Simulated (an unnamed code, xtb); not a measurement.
One start relaxed at several levels (xtb for GFN2-xTB, else the unnamed code in def2-TZVP with def2 ECPs; the unnamed code runs restricted): [Mo(O)F3]+ (intended: SMILES [O]=[Mo+]([F])([F])[F]), every atom displaced at random, sigma 0.20 A.

```xyz
5

Mo     0.0336    -0.0815    -0.0713
O     -0.8663    -0.0960    -1.1576
F      1.0469     1.4785    -0.1623
F      0.8894    -1.6437     0.0371
F     -1.1035     0.3428     1.3541
```
Charge +1, spin multiplicity 1.

Bonds are judged by distance (1.2 times the sum of covalent radii, 1.32 for bridging hydrogen, 1.5 where pieces are held stiffly; atoms across a flat four-ring of two O, N, S or halogen bridges, and doubly bridged s-block atoms, are not joined).

| level | first stationary point | lowering from it (kcal/mol) | final structure | point group | F–Mo bonds (Å) | Mo–O bonds (Å) | lowest mode (cm⁻¹) | rough cost (core-s, shared machine) |
|---|---|---|---|---|---|---|---|---|
| GFN2-xTB | minimum | 0.0 | same bonds | C3v | 1.711 | 1.620 | 182 | - |
| PBE | minimum | 0.0 | same bonds | C3v | 1.790 to 1.791 | 1.649 | 189 | 100 |
| PBE0 | minimum | 0.0 | same bonds | C3v | 1.769 | 1.620 | 197 | 200 |
